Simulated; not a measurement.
An input meant for trans-Cu(OH)2(SMe2)2 (C4H14CuO2S2) (charge 0, doublet; atoms displaced at random, 0.08 Å in each coordinate).

```yaml
crystal:
  periodic: [false, false, false]
  atoms:
    - {symbol: Cu, position_ang: [-0.147383, 0.004452, -0.081323]}
    - {symbol: O, position_ang: [2.123682, -0.102887, -0.217185]}
    - {symbol: H, position_ang: [2.246496, 0.561825, -0.417322]}
    - {symbol: S, position_ang: [0.015023, 2.325118, 0.125828]}
    - {symbol: C, position_ang: [-1.210981, 2.386687, 1.363052]}
    - {symbol: C, position_ang: [-1.272998, 2.757891, -1.294219]}
    - {symbol: H, position_ang: [-1.976465, 1.723125, 1.339336]}
    - {symbol: H, position_ang: [-1.551279, 3.437942, 1.480453]}
    - {symbol: H, position_ang: [-0.585335, 2.354366, 2.485517]}
    - {symbol: H, position_ang: [-1.876172, 1.948644, -1.292375]}
    - {symbol: H, position_ang: [-1.666425, 3.673172, -1.159061]}
    - {symbol: H, position_ang: [-0.609264, 2.659747, -2.250130]}
    - {symbol: O, position_ang: [-1.960049, 0.073400, -0.036191]}
    - {symbol: H, position_ang: [-2.342750, -0.886342, -0.055792]}
    - {symbol: S, position_ang: [0.015007, -2.603383, -0.035387]}
    - {symbol: C, position_ang: [1.215715, -2.475526, 1.348663]}
    - {symbol: C, position_ang: [1.122888, -2.778213, -1.598297]}
    - {symbol: H, position_ang: [2.097639, -1.505360, 1.124639]}
    - {symbol: H, position_ang: [1.868133, -3.366845, 1.388009]}
    - {symbol: H, position_ang: [0.642074, -2.265494, 2.358586]}
    - {symbol: H, position_ang: [1.865862, -1.989877, -1.303270]}
    - {symbol: H, position_ang: [1.572214, -3.721508, -1.330788]}
    - {symbol: H, position_ang: [0.435280, -2.658483, -2.263152]}
basis:
  gaussian: {orbitals: 6-31G, fitting: {mean_field: cc-pVTZ-jkfit}, final_grid: {core_spheres: 8, valence_spheres: 7, degree: 23}}
magnetization: {spin_polarized: true, initial_magnetization: 1}
hamiltonian: {xc: {name: B3LYP}, dispersion: d3bjatm}
scf: {lower_state_search: off}
```

```sh
$ dft run in.yaml --threads 2 --pin off --events-out ev --progress --plain --max-ram 32768MiB --backend cuda --devices 0, --max-vram 18GiB
```

(1) Predict how the program answers.

## Answers

(1) The input was rejected before any iteration.
```
Functional definition: B3LYP
Error: [file] the basis set cc-pVTZ-JKFIT has no functions for Cu
```

Run time: the run behind this (23 atoms in its input) lasted 4 s of wall time on one NVIDIA H100 GPU, with 2 threads of AMD EPYC 7R13. The host and GPU were shared, and the program was a development build.
